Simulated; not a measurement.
`C[Si@H](O)[Si@H](O)F` + `C=C[SiH2]O[SiH3]` → `C[SiH](O)[SiH2]O` + `C=C[SiH](F)O[SiH3]`  (redistribution)

Program: an electronic-structure code. Geometries: PBE0-D4/def2-TZVP. ΔE: electronic, gas phase. CBS: MP2 limit from def2 TZ/QZ plus the TZ coupled-cluster correction, frozen cores. DFT in def2-TZVPP. One conformer a species, not always the lowest.

`C[Si@H](O)[Si@H](O)F`:

Z-matrix (Å, degrees):
```
C
Si 1 1.859
H 1 1.093 2 110.6
H 1 1.093 2 110.1 3 119.4
H 1 1.092 2 111.0 3 -120.4
O 2 1.654 1 108.6 3 -176.2
Si 2 2.353 1 114.0 3 66.1
H 2 1.494 1 109.4 3 -55.0
H 6 0.960 2 115.6 1 -149.2
O 7 1.647 2 102.0 1 141.9
F 7 1.607 2 111.7 1 24.9
H 7 1.490 2 118.8 1 -96.8
H 10 0.959 7 119.4 2 172.0
```

`C=C[SiH2]O[SiH3]`:

Z-matrix (Å, degrees):
```
Si
C 1 1.853
O 1 1.636 2 109.7
H 1 1.486 2 110.6 3 119.4
H 1 1.490 2 110.0 3 -120.8
C 2 1.330 1 123.1 3 -0.7
H 2 1.090 1 118.6 3 179.2
Si 3 1.633 1 145.9 2 -94.5
H 6 1.086 2 122.3 1 179.8
H 6 1.086 2 121.6 1 -0.4
H 8 1.486 3 109.5 1 104.6
H 8 1.484 3 109.0 1 -136.0
H 8 1.487 3 110.4 1 -15.6
```

`C[SiH](O)[SiH2]O`:

```xyz
13

C    -0.828   -0.654   -1.870
Si   -0.116    0.562   -0.655
O    -1.357    1.391    0.063
Si    1.046   -0.416    1.143
O     0.541    0.564    2.393
H    -1.436   -0.132   -2.614
H    -1.458   -1.391   -1.368
H    -0.030   -1.183   -2.398
H     0.787    1.500   -1.388
H    -1.203    1.622    0.983
H     0.662   -1.836    1.410
H     2.534   -0.402    1.025
H     0.859    0.374    3.276
```

`C=C[SiH](F)O[SiH3]`:

```xyz
13

C     1.586    1.721    0.281
C     1.286    0.864    1.253
Si    0.072   -0.502    1.030
F    -1.064   -0.384    2.147
O    -0.606   -0.367   -0.435
Si   -1.573   -1.016   -1.588
H     1.114    1.659   -0.695
H     2.310    2.520    0.416
H     1.789    0.969    2.213
H     0.661   -1.851    1.196
H    -1.449   -2.497   -1.585
H    -1.140   -0.482   -2.902
H    -2.984   -0.635   -1.333
```

| species | B2PLYP energy (Eh) |
| --- | --- |
| `C[Si@H](O)[Si@H](O)F` | -871.49631 |
| `C=C[SiH2]O[SiH3]` | -735.01166 |
| `C[SiH](O)[SiH2]O` | -772.17733 |
| `C=C[SiH](F)O[SiH3]` | -834.33343 |

(1) Work out ΔE.

Largest T1 diagnostic among the species: 0.012.

Results:

(1) ΔE = (-772.17733) + (-834.33343) − (-871.49631) − (-735.01166) = -0.00279 Eh = -1.8 kcal/mol. CCSD(T)/CBS gives -1.8 kcal/mol.

Wall-clock times of runs on species here (13 atoms): PBE0-D4/def2-TZVPP single point (4 runs), 3.1 to 9 s each on 2 to 4 threads, plus one NVIDIA H100 GPU for one of the runs; PBE0-D4/def2-TZVP relaxation (4 runs), 36 s to 1.7 min each on 2 to 4 threads, plus one NVIDIA H100 GPU for 2 of the runs; CCSD(T)/def2-TZVPP single point (4 runs), 9 s to 4.4 min each on 2 to 4 threads, plus one NVIDIA H100 GPU for 2 of the runs; PBE0-D4/def2-TZVP vibrational analysis (3 runs), 77 s to 3.6 min each on 2 to 4 threads, plus one NVIDIA H100 GPU for 2 of the runs. The processor was Arm Neoverse V2 (where recorded). Some hosts and some GPUs were shared, and the program was a development build.
